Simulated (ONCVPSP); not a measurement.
PBE ONCV dataset for U, scalar-relativistic all-electron reference.

```
Element                 : U (Z = 92)
Generator               : ONCVPSP 4.0.1
Type                    : optimised norm-conserving Vanderbilt (ONCV)
Functional              : PBE
Relativity              : scalar-relativistic
Frozen core             : [Xe] 4f14 5d10
Valence charge          : 14
Reference configuration : 5f3 6s2 6p6 6d1 7s2
Partial waves           : 6s+7s: rc 2.55 bohr, ncon 4, nbas 8, qcut 3.6 1/bohr, 2 projectors; 6p: rc 2.80 bohr, ncon 4, nbas 7, qcut 4 1/bohr, 1 projector; 6d: rc 3.35 bohr, ncon 5, nbas 10, qcut 4.1 1/bohr, 1 projector; 5f: rc 1.85 bohr, ncon 3, nbas 7, qcut 8.3 1/bohr, 2 projectors, debl 1.3 Ha
Local potential         : polynomial inside 1.35 bohr (lpopt 5, dvloc0 0 Ha)
Core correction         : Teter function fitted to the true core (icmod 2), fcfact 0.2
```

All-electron outer shells of the reference configuration (PBE, scalar-relativistic, ld1.x):

```tsv
shell	level (eV)	outermost node (bohr)	outermost maximum (bohr)
5d	-98.98	0.43	0.80
6s	-47.86	0.78	1.35
6p	-23.24	0.89	1.61
7s	-4.23	1.75	3.50
5f	-3.34	0.44	1.05
6d	-2.33	1.07	2.41
```

Estimate the cutoffs (Ha) at which the residual kinetic energy of the hardest occupied pseudo-wave falls to 1 and 0.1 mHa per electron.

29 Ha and 32 Ha.

What does a ghost test show?

Ghosts flagged at negative energy: s at -72.6 eV, p at -32.4 eV; no localised positive-energy state flagged. A true bound ghost makes a file unfit for plane-wave use.

Which valence shell sets the plane-wave cutoff?

5f: 29 Ha for 1 mHa per electron, against 5 Ha for 7s.

Its largest configuration-test error is -35 meV (5f3 6s2 6p6 6d1 7s0). 1 of 4 tests not solved or not reliable.

Run time: the ONCVPSP run behind this needed 6.5 s of wall time on one thread (processor not recorded).
